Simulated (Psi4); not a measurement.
Psi4 input (wB97X-D/6-31G*):

```
memory 1500 MB

molecule {
1 1
C    -0.60931400   -0.07150300   -0.00816700
C     0.60862300   -0.07740300    0.00545400
H    -1.68778800   -0.07517700   -0.02039000
H     1.68701500   -0.09152500    0.01735300
H     0.00492000    1.06014000    0.01931100
symmetry c1
no_reorient
no_com
}

set {
  basis 6-31G*
  reference rks
  scf_type pk
  dft_radial_points 99
  dft_spherical_points 590
  e_convergence 1e-8
  d_convergence 1e-7
  maxiter 150
}

e = energy('wb97x-d')
print_out(f'\nFINAL {e:.10f} DIPOLE {variable("CURRENT DIPOLE")[0]:.6f} {variable("CURRENT DIPOLE")[1]:.6f} {variable("CURRENT DIPOLE")[2]:.6f}\n')
```

From the output:

```
    One-Electron Energy =                -157.5562650033479031
    Two-Electron Energy =                  57.9989277636981910
    DFT Exchange-Correlation Energy =      -7.8929719490451102
    Empirical Dispersion Energy =          -0.0004803371687344
    VV10 Nonlocal Energy =                  0.0000000000000000
    Total Energy =                        -77.5511122783886293

Computation Completed

Properties will be evaluated at   0.000000,   0.000000,   0.000000 [a0]

Properties computed using the SCF density matrix

 Multipole Moments:

 ------------------------------------------------------------------------------------
     Multipole            Electronic (a.u.)      Nuclear  (a.u.)        Total (a.u.)
 ------------------------------------------------------------------------------------

 L = 1.  Multiply by 2.5417464519 to convert [e a0] to [Debye]
 Dipole X            :          0.0021202            0.0000019            0.0021221
 Dipole Y            :          0.4570694            0.0000038            0.4570732
 Dipole Z            :          0.0083331           -0.0000076            0.0083255
 Magnitude           :                                                    0.4571540

 ------------------------------------------------------------------------------------

FINAL -77.5511122784 DIPOLE 0.002122 0.457073 0.008326

*** Psi4 exiting successfully. Buy a developer a beer!
```

The dipole moment of an ion depends on the origin.

The geometry given is a B3LYP-D3(BJ)/def2-TZVP minimum.
